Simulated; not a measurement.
All-electron atom: neutral flerovium in [Rn] 5f14 6d10 7s2 7p2 (a chosen configuration; the ground configuration is not known).

All-electron calculation, Dirac Kohn-Sham, PBEsol, spin-unpolarised, spherical densities, finite nucleus; open shells fill j = l - 1/2 first; Fermi nuclear charge, rms radius 6.1 fm (estimated from 0.836 A^(1/3) + 0.57 fm). Program: a radial shooting solver on a logarithmic mesh with Libxc functionals.

Energy parts (eV):
total: -1353358.23
kinetic: 1972471.59
electron-nucleus: -3785854.97
Hartree: 479572.15
exchange-correlation: -19546.99

Orbitals (lengths in bohr, moments of r in powers of bohr; r(max) is where P^2 peaks):
| orbital | occ. | eigenvalue (eV) | r(max) | <1/r> |
|---|---|---|---|---|
| 1s1/2 | 2 | -200855.8 | 0.005023 | 194.7 |
| 2s1/2 | 2 | -41169.30 | 0.03343 | 52.56 |
| 2p1/2 | 2 | -40221.41 | 0.02144 | 53.61 |
| 2p3/2 | 4 | -28214.65 | 0.03385 | 29.37 |
| 3s1/2 | 2 | -11074.46 | 0.09664 | 18.29 |
| 3p1/2 | 2 | -10587.38 | 0.08754 | 18.44 |
| 3p3/2 | 4 | -7675.909 | 0.1115 | 12.00 |
| 3d3/2 | 4 | -6889.696 | 0.08411 | 11.90 |
| 3d5/2 | 6 | -6403.940 | 0.08990 | 10.98 |
| 4s1/2 | 2 | -3189.181 | 0.2143 | 7.750 |
| 4p1/2 | 2 | -2945.514 | 0.2081 | 7.707 |
| 4p3/2 | 4 | -2111.219 | 0.2518 | 5.521 |
| 4d3/2 | 4 | -1727.415 | 0.2378 | 5.354 |
| 4d5/2 | 6 | -1595.411 | 0.2489 | 5.026 |
| 4f5/2 | 6 | -1092.284 | 0.2028 | 4.816 |
| 4f7/2 | 8 | -1053.217 | 0.2074 | 4.694 |
| 5s1/2 | 2 | -840.5456 | 0.4258 | 3.583 |
| 5p1/2 | 2 | -729.7493 | 0.4286 | 3.491 |
| 5p3/2 | 4 | -487.5121 | 0.5101 | 2.643 |
| 5d3/2 | 4 | -324.9655 | 0.5255 | 2.443 |
| 5d5/2 | 6 | -291.1219 | 0.5480 | 2.306 |
| 5f5/2 | 6 | -98.3303 | 0.5841 | 1.949 |
| 5f7/2 | 8 | -90.9552 | 0.5962 | 1.898 |
| 6s1/2 | 2 | -158.0506 | 0.8380 | 1.606 |
| 6p1/2 | 2 | -116.9493 | 0.8754 | 1.498 |
| 6p3/2 | 4 | -64.3139 | 1.067 | 1.132 |
| 6d3/2 | 4 | -17.0725 | 1.257 | 0.8722 |
| 6d5/2 | 6 | -12.7995 | 1.335 | 0.8032 |
| 7s1/2 | 2 | -13.2242 | 1.907 | 0.5860 |
| 7p1/2 | 2 | -4.9455 | 2.249 | 0.4601 |
| 7p3/2 | 0 | -1.3509 | 3.236 | 0.2919 |

The highest occupied level is 7p1/2 at -4.945 eV. The electron density at the nucleus is 4.189e+07 e/bohr^3. The density falls to 0.001 e/bohr^3 at r = 4.44 bohr.

The calculation behind this took 0.32 s of wall time on one thread (processor not recorded).
